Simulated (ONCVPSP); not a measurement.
# Building the ONCV potential for bromine (Br) (LDA (Perdew-Zunger), scalar-relativistic).

ONCVPSP 4.0.1 was run on this input:

```
# ATOM AND REFERENCE CONFIGURATION
# atsym  z   nc   nv     iexc    psfile
  Br 35.00    5    3        3      upf
#
#   n    l    f
    1    0    2.00
    2    0    2.00
    2    1    6.00
    3    0    2.00
    3    1    6.00
    3    2   10.00
    4    0    1.75
    4    1    5.25
#
# PSEUDOPOTENTIAL AND OPTIMIZATION
# lmax
    2
#
#   l,   rc,      ep,       ncon, nbas, qcut
    0    1.05    0.00    4    8    6.20
    1    1.85    0.00    4    8    3.80
    2    1.05    0.00    3    8   13.10
#
# LOCAL POTENTIAL
# lloc, lpopt,  rc(5),   dvloc0
    0    5    1.05    0.00
#
# VANDERBILT-KLEINMAN-BYLANDER PROJECTORs
# l, nproj, debl
    0    0    2.40
    1    1    2.00
    2    3    1.50
#
# MODEL CORE CHARGE
# icmod, fcfact, rcfact
    3    1.75    1.05
#
# LOG DERIVATIVE ANALYSIS
# epsh1, epsh2, depsh
   -4.00    5.00    0.02
#
# OUTPUT GRID
# rlmax, drl
    6.00    0.01
#
# TEST CONFIGURATIONS
# ncnf
    4
# nvcnf
#   n    l    f
    3
    3    2   10.00
    4    0    2.00
    4    1    5.00
#
    3
    3    2   10.00
    4    0    2.00
    4    1    4.00
#
    3
    3    2   10.00
    4    0    2.00
    4    1    3.00
#
    3
    3    2   10.00
    4    0    2.00
    4    1    4.50
#
```

Command:

```bash
oncvpsp.x < Br.dat > Br.out
```

The program printed (shortened: citation, most of the input echo, consistency checks and plot data are left out):

```
ONCVPSP  (Optimized Norm-Conservinng Vanderbilt PSeudopotential)
scalar-relativistic version 4.0.1

#   n    l    f        energy (Ha)
    1    0    2.00    -4.8863179E+02
    2    0    2.00    -6.3611154E+01
    2    1    6.00    -5.6162292E+01
    3    0    2.00    -8.7313918E+00
    3    1    6.00    -6.3798415E+00
    3    2   10.00    -2.4764669E+00
    4    0    1.75    -7.5429380E-01
    4    1    5.25    -2.9979996E-01

Reference configufation results
  iterations    25
  all-electron total energy (Ha)   -2.60300029D+03

Begin loop to  construct optimized pseudo wave functions
and semi-local pseudopoentials for all angular momenta

Calculating optimized projector #   1

 for l=   0

    Fraction of norm inside rc  0.126481
    Optimizing pswf for qcut=   6.19 a_B^-1,  ecut=  19.16 Ha

optimize: ERROR ps0norm > uunorm, code will stop
```

The run stopped because the continuity conditions at rc already need more norm inside rc than the all-electron wave has, so norm conservation cannot be met.

The run took about 0.31 s on one core of a shared server CPU.
